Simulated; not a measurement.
## AlSi16H36 nanodot (central Si replaced) (charge 0, multiplicity 2)

Method: PBE-D3(BJ)/def2-SVP.

```yaml
highest_occupied_spin_orbital: -5.36 eV
dipole_moment: 2.06 D
vertical electron affinity (Delta-SCF): 3.17 eV
total_energy: -4891.8960 Ha
```

```xyz
53

Al     0.0077     0.0211    -0.2722
Si    -1.1573    -1.2069     1.6025
Si    -1.3913     1.5671    -1.5375
Si     1.4700    -1.5448    -1.4345
Si     1.1003     1.1997     1.6645
Si    -2.9920    -1.6357     0.1642
Si    -2.3757     0.4696    -3.3805
Si    -2.0393    -0.2585     3.5624
Si    -3.1203     2.5963    -0.3034
Si     0.2778    -3.4685    -2.0790
Si    -0.1473    -3.2644     2.1644
Si    -0.1248     3.3066    -2.4930
Si    -0.0498     3.1495     2.2924
Si     3.3150    -2.2509    -0.1411
Si     2.3054    -0.6092    -3.4261
Si     2.0751     0.1059     3.5111
Si     2.8772     1.8672     0.2379
H     -3.8393    -2.7568     0.7167
H     -2.4936    -2.0351    -1.1993
H     -3.8323    -0.3942     0.0339
H     -1.4684    -0.6093    -3.9102
H     -2.6452     1.4515    -4.4929
H     -3.6841    -0.1619    -2.9826
H     -0.9383     0.2489     4.4565
H     -2.9931     0.8611     3.2560
H     -2.7779    -1.3482     4.2967
H     -3.0082     4.0979    -0.3734
H     -4.4681     2.1982    -0.8479
H     -3.0702     2.1955     1.1483
H     -0.7756    -3.1248    -3.0987
H     -0.4070    -4.0984    -0.8925
H      1.2111    -4.4900    -2.6764
H      1.2000    -3.4339     1.5200
H     -1.0457    -4.3853     1.7101
H      0.0125    -3.3569     3.6590
H      0.4885     4.1803    -1.4288
H      0.9802     2.7609    -3.3598
H     -1.0220     4.1651    -3.3489
H      0.9086     4.0418     3.0394
H     -0.5334     3.8726     1.0652
H     -1.2181     2.8463     3.1874
H      3.2448    -1.7119     1.2654
H      4.6025    -1.7631    -0.7552
H      3.3749    -3.7547    -0.0576
H      3.2579     0.5159    -3.1176
H      3.0447    -1.6483    -4.2310
H      1.1788    -0.0680    -4.2662
H      1.7467     0.8600     4.7722
H      3.5702     0.0731     3.3405
H      1.5726    -1.3053     3.6527
H      3.5684     3.0857     0.8030
H      3.8704     0.7440     0.1170
H      2.3569     2.2028    -1.1333
```
Charge 0, spin multiplicity 2.
